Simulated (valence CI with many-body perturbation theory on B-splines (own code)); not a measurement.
# Hs⁶⁹⁺: one-electron terms

Calculated by configuration interaction combined with many-body perturbation theory (CI+MBPT): three valence electrons over a frozen Dirac-Fock core [Kr], radial functions for each j: 9 s, 9 p, 10 d, 8 f, 5 g, 3 h, 1 i, with the one-electron correlation potential Σ1 (screened to all orders), the two-electron term Σ2, the three-electron term Σ3, Breit, model QED; selected single and double excitations, second order for the rest (own B-spline code, finite nucleus).

The last digits are not significant, and no measured levels were compared; by estimate large intervals hold to a few tenths of a per cent, small ones and those within an open d or f shell to about a per cent. The list stops below the first excitations out of the core. Only levels of the ground parity were solved; by the run's estimate the other parity begins above the list, which can be wrong where configurations are misplaced.

These are the spectroscopic orbitals of the CI (the correlating ones are not listed), shaped by the core and the other valence electrons. h is the expectation value of the core's Dirac-Fock operator, without the valence repulsion; Σ1 is computed up to l = 3 at one energy for each symmetry, that of its lowest orbital but kept below the first core excitation, so for empty shells it is not the orbital's own correlation shift; Breit and QED include the response of the core.

```tsv
Orbital	h (hartree)	Σ1 (cm⁻¹)	Breit (cm⁻¹)	QED (cm⁻¹)	⟨r⟩ (bohr)
5s1/2	-140.8	-14371	32013	22727	0.3903
6s1/2	-92.461	-5798	16690	12188	0.5936
7s1/2	-65.398	-3056	9665	7256	0.8401
5p1/2	-137	-15373	48730	4624	0.3882
6p1/2	-90.386	-6388	26030	2520	0.5943
7p1/2	-64.143	-3409	14982	1513	0.8436
5p3/2	-124.54	-11078	21637	4993	0.4295
6p3/2	-83.639	-4945	11973	2797	0.6437
7p3/2	-60.076	-2732	8521	1709	0.9020
4d3/2	-195.34	-27134	45093	-2428	0.2405
5d3/2	-119	-13711	20532	-826	0.4200
6d3/2	-80.595	-6420	11332	-418	0.6407
4d5/2	-190.25	-24866	28775	-131	0.2485
5d5/2	-116.62	-13200	13364	185	0.4296
6d5/2	-79.273	-6104	7471	135	0.6522
4f5/2	-177.64	-51087	18541	-3127	0.2213
5f5/2	-111.05	-13611	8286	-1243	0.4085
4f7/2	-176.01	-40833	8125	-1963	0.2248
5f7/2	-110.25	-12453	3690	-705	0.4124
5g7/2	-106.06		669	-659	0.3735
5g9/2	-105.73		-720	-406	0.3756
```

Among the shells of the start configuration 4d3, Σ1 is largest in size for 4d3/2, where it is 0.063 % of h.

Lowest root of each symmetry, sizes in configuration state functions:

```
  J  Parity  Roots  Reference  Variational  Second order  Change by selected CI (cm⁻¹)  Change by second order (cm⁻¹)
1/2    even      2         37         3328          5143                         -3468                             -2
3/2    even      3         66         5521          9884                         -3826                             -1
5/2    even      3         80         6600         13053                         -2702                             -2
7/2    even      2         77         6659         14083                         -3325                             -4
9/2    even      2         66         6422         12743                         -3255                             -2
```

Time and hardware: the calculation behind this took 54 s on one thread of Arm Neoverse V1. The host was shared with other jobs, which can slow a run.
